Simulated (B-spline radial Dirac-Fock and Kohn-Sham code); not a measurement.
**Form factor and incoherent scattering function of Nb**

System: neutral niobium, [Kr] 4d3 5s1 5p1 (an excited configuration).

Input of the calculation (task.json; shells as n, l, electrons):

```json
{"items": [{
  "Z": 41,
  "q": 0,
  "cfg": [[1, 0, 2], [2, 0, 2], [2, 1, 6], [3, 0, 2], [3, 1, 6], [3, 2, 10], [4, 0, 2], [4, 1, 6], [4, 2, 3], [5, 0, 1], [5, 1, 1]],
  "A": 93,
  "rrms": 4.324,
  "do": ["scatter"],
  "s": [0.0, 0.05, 0.1, 0.15, 0.2, 0.25, 0.3, 0.35, 0.4, 0.45, 0.5, 0.6, 0.7, 0.8, 0.9, 1.0, 1.1, 1.2, 1.4, 1.6, 1.8, 2.0, 2.5, 3.0, 3.5, 4.0, 5.0, 6.0],
  "pz": [0, 0.1, 0.2, 0.3, 0.4, 0.5, 0.6, 0.8, 1.0, 1.2, 1.4, 1.6, 1.8, 2.0, 2.5, 3.0, 4.0, 5.0, 7.0, 10.0, 15.0, 20.0, 30.0, 40.0, 60.0, 100.0],
  "hv_scatter": [1000, 5000, 10000, 17479.3, 50000, 100000, 500000, 1000000]
}]}
```

Run with: `python xray_run.py task.json out`

Method: Dirac-Fock orbitals of the configuration average with a finite nucleus. Computed with a B-spline atomic structure program. f₀ is the Fourier transform of the spherical electron density, S the Waller-Hartree incoherent function, and s = sin θ/λ.

| s (Å⁻¹) | f₀ | S |
| --- | --- | --- |
| 0 | 41.000 | 0.000 |
| 0.05 | 39.743 | 1.651 |
| 0.1 | 37.231 | 4.057 |
| 0.15 | 34.660 | 6.126 |
| 0.2 | 32.207 | 8.018 |
| 0.25 | 29.887 | 9.776 |
| 0.3 | 27.747 | 11.412 |
| 0.35 | 25.825 | 12.947 |
| 0.4 | 24.134 | 14.390 |
| 0.45 | 22.657 | 15.729 |
| 0.5 | 21.361 | 16.951 |
| 0.6 | 19.159 | 19.049 |
| 0.7 | 17.265 | 20.787 |
| 0.8 | 15.532 | 22.305 |
| 0.9 | 13.918 | 23.687 |
| 1 | 12.434 | 24.962 |
| 1.1 | 11.107 | 26.140 |
| 1.2 | 9.955 | 27.223 |
| 1.4 | 8.178 | 29.123 |
| 1.6 | 6.996 | 30.698 |
| 1.8 | 6.222 | 31.996 |
| 2 | 5.684 | 33.071 |
| 2.5 | 4.714 | 35.088 |
| 3 | 3.852 | 36.496 |
| 3.5 | 3.077 | 37.500 |
| 4 | 2.457 | 38.209 |
| 5 | 1.691 | 39.084 |
| 6 | 1.331 | 39.596 |

f₀ starts at the number of electrons, 41, and has fallen to half at s ≈ 0.54 Å⁻¹. The sum of ⟨r²⟩ over the electrons is 77.94 bohr². It fixes the forward electron scattering factor, f_e(0) = (a₀/3)Σ⟨r²⟩ = 13.748 Å.
